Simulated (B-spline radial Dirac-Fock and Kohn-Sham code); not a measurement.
X-ray form factors of thorium in several charge states

These are calculated numbers from a radial B-spline solver; the model is relativistic Hartree-Fock (Dirac-Fock) wave functions, averaged over the configuration.

Configurations: Th⁷⁸⁺ [Ne] 3s2; Th⁷⁹⁺ [Ne] 3s1; Th⁸⁰⁺ [He] 2s2 2p6; Th⁸²⁺ [He] 2s2 2p4; Th⁸⁵⁺ [He] 2s2 2p1; Th⁸⁶⁺ [He] 2s2; Th⁸⁷⁺ [He] 2s1; Th⁸⁹⁺ 1s1. The first column is f₀ of Th⁷⁸⁺, the others are differences from it.

```csv
s (Å⁻¹),Th⁷⁸⁺,Δ Th⁷⁹⁺,Δ Th⁸⁰⁺,Δ Th⁸²⁺,Δ Th⁸⁵⁺,Δ Th⁸⁶⁺,Δ Th⁸⁷⁺,Δ Th⁸⁹⁺
0,12.000,-1.000,-2.000,-4.000,-7.000,-8.000,-9.000,-11.000
0.05,11.999,-1.000,-1.999,-3.999,-6.999,-7.999,-8.999,-10.999
0.1,11.994,-0.998,-1.997,-3.996,-6.995,-7.995,-8.995,-10.994
0.15,11.988,-0.996,-1.992,-3.991,-6.989,-7.989,-8.988,-10.988
0.2,11.978,-0.993,-1.987,-3.984,-6.981,-7.980,-8.979,-10.978
0.25,11.966,-0.989,-1.979,-3.976,-6.971,-7.969,-8.968,-10.966
0.3,11.950,-0.985,-1.970,-3.965,-6.958,-7.956,-8.953,-10.951
0.35,11.933,-0.979,-1.959,-3.952,-6.943,-7.940,-8.937,-10.933
0.4,11.912,-0.973,-1.947,-3.938,-6.926,-7.922,-8.917,-10.913
0.45,11.889,-0.966,-1.933,-3.922,-6.906,-7.901,-8.896,-10.890
0.5,11.863,-0.958,-1.917,-3.904,-6.885,-7.878,-8.871,-10.864
0.6,11.804,-0.941,-1.882,-3.863,-6.835,-7.826,-8.816,-10.805
0.7,11.736,-0.920,-1.841,-3.814,-6.777,-7.765,-8.751,-10.737
0.8,11.657,-0.897,-1.795,-3.760,-6.711,-7.695,-8.677,-10.658
0.9,11.570,-0.871,-1.743,-3.700,-6.638,-7.618,-8.595,-10.571
1,11.474,-0.843,-1.687,-3.634,-6.558,-7.533,-8.505,-10.476
1.1,11.370,-0.813,-1.627,-3.563,-6.471,-7.442,-8.408,-10.372
1.2,11.259,-0.781,-1.564,-3.487,-6.378,-7.344,-8.304,-10.261
1.4,11.016,-0.712,-1.428,-3.325,-6.178,-7.131,-8.077,-10.020
1.6,10.750,-0.640,-1.284,-3.151,-5.960,-6.899,-7.830,-9.756
```
